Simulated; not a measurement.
Computed order of ionisation of arsenic. At each step one electron was removed from each of the four highest sub-shells of the ion before, moves of one valence electron (up to charge 6) and the configuration listed by NIST were tried, and the lowest configuration was kept. Method: non-relativistic Kohn-Sham, PBE, spin-polarised, spherical densities, point nucleus; computed with a radial shooting solver on a logarithmic mesh with Libxc functionals. Open shells are filled with parallel spins first.

species  lowest configuration found  NIST configuration  margin to the next tried (eV)  IE (eV)  NIST IE (eV)    kind
As                [Ar] 3d10 4s2 4p3                same                          8.843    9.929         9.789    exp.
As+               [Ar] 3d10 4s2 4p2                same                          6.758   18.576        18.589    exp.
As2+              [Ar] 3d10 4s2 4p1                same                          7.999   27.967         28.35    exp.
As3+                  [Ar] 3d10 4s2                same                          9.604   49.470          50.2    exp.
As4+                  [Ar] 3d10 4s1                same                         11.787   62.955          62.8    exp.
As5+                      [Ar] 3d10                same                         41.744   121.97         121.2    exp.
As6+                       [Ar] 3d9                same                         52.743   151.42           147  theory
As7+                       [Ar] 3d8                same                         91.676   182.71           180  theory
As8+                       [Ar] 3d7                same                         91.699   215.67           213  theory
As9+                       [Ar] 3d6                same                         91.497   250.17           247  theory
As10+                      [Ar] 3d5                same                         91.067   297.34           296  theory
As11+                      [Ar] 3d4                same                         79.126   336.42           333  theory
As12+                      [Ar] 3d3                same                         79.518   376.98           375  theory
As13+                      [Ar] 3d2                same                         79.859   418.92           418  theory

Reference values: NIST Atomic Spectra Database (exp. = measured, semi-emp. = semi-empirical, theory = theoretical value adopted there). Open shells are spherical and high-spin; term and fine-structure splittings are not resolved.

Timing: 15 timed runs behind this needed 0.11 to 3.9 s of wall time each (median 0.12 s), on one thread (processor not recorded).
